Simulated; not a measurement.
Reactions of Cl2F2H2Si2 (`F[SiH](Cl)[SiH](F)Cl`).

Calculated with an electronic-structure code (gas phase, PBE0-D4/def2-TZVP geometries, no zero-point term in ΔE). CCSD(T)/CBS adds triple-zeta CCSD(T) − MP2 to the extrapolated MP2 energy (def2 sets, frozen cores). This one scheme is used for every species. Functionals use def2-TZVPP. def2 core potentials past Kr. For Ge, W outer-core shells are correlated without core-valence functions, which leaves a few kJ/mol of doubt a bond. Scalar relativity is left out up to krypton. Each species was taken in one conformer, which may not be the lowest.

```
                                                                                                   reaction  ωB97M-V (kJ/mol)  B2PLYP (kJ/mol)  CCSD/CBS(def2) (kJ/mol)  r2SCAN-D4 (kJ/mol)  CCSD(T)/CBS(def2) (kJ/mol)
                                       `F[Si@H](Cl)[Si@@H](F)Cl` + `N#CN` → `N#C[SiH](F)Cl` + `N[SiH](F)Cl`              -169             -167                     -175                -153                        -174
                               `F[Si@H](Cl)[Si@@H](F)Cl` + `B[SiH2]O` → `O[SiH2][SiH](F)Cl` + `B[SiH](F)Cl`               -11              -11                      -11                 -11                         -11
                                                        `F[Si@H](Cl)[Si@@H](F)Cl` → `F[Si]Cl` + `F[SiH2]Cl`               110              112                      124                 141                         125
                                                 `F[Si@H](Cl)[Si@@H](F)Cl` + H₂ → `F[SiH2]Cl` + `F[SiH2]Cl`               -41              -46                      -45                 -30                         -39
                                                      `F[Si@H](Cl)[Si@@H](F)Cl` → `F[SiH](Cl)Cl` + `F[SiH]`               174              178                      183                 207                         186
                     `F[Si@H](Cl)[Si@@H](F)Cl` + `C[SiH2][GeH3]` → `F[SiH](Cl)[GeH3]` + `C[SiH2][SiH](F)Cl`                -9               -7                       -8                  -8                          -8
                        `F[Si@H](Cl)[Si@@H](F)Cl` + `[SiH3][SiH3]` → `F[SiH](Cl)[SiH2][SiH3]` + `F[SiH2]Cl`               -18              -18                      -20                 -18                         -20
`F[Si@H](Cl)[Si@@H](F)Cl` + `[OH][W]([OH])(=[S])=[S]` → `O[Si@H](Cl)[Si@H](F)Cl` + `[OH][W]([F])(=[S])=[S]`                10               12                       17                   9                          16
                                           `F[Si@H](Cl)[Si@@H](F)Cl` + H₂O → `O[Si@H](Cl)[Si@H](F)Cl` + H–F                34               36                       35                  35                          34
       `F[Si@H](Cl)[Si@@H](F)Cl` + `C[SiH2]S[SiH](C)Cl` → `C[Si@@H](Cl)S[Si@@H](F)Cl` + `C[SiH2][SiH](F)Cl`               -17              -15                      -14                 -18                         -15
```

Largest T1 diagnostic: 0.023, for `[OH][W]([OH])(=[S])=[S]`.

Wall times of runs on species here (2 to 15 atoms): PBE0-D4/def2-TZVPP single point (24 runs), 0.05 to 7.5 s each on 2 to 4 threads, plus one NVIDIA H100 GPU for 2 of the runs; r2SCAN-D4/def2-TZVPP single point (24 runs), 0.2 to 8 s each on 2 to 4 threads, plus one NVIDIA H100 GPU for 2 of the runs; B97M-V/def2-TZVPP single point (17 runs), 0.15 to 13 s each on 2 to 4 threads; PBE0-D4/def2-TZVP relaxation (24 runs), 0.15 to 86 s each on 2 to 4 threads, plus one NVIDIA H100 GPU for 2 of the runs; CCSD(T)/def2-TZVPP single point (24 runs), 0.1 s to 4.1 min each on 2 to 4 threads, plus one NVIDIA H100 GPU for 2 of the runs; PBE0-D4/def2-TZVP vibrational analysis (17 runs), 0.15 s to 2.3 min each on 2 to 4 threads. They ran on various AMD EPYC and Arm Neoverse processors (where recorded). Some hosts and some GPUs were shared, so the times are rough. The program was a development build.
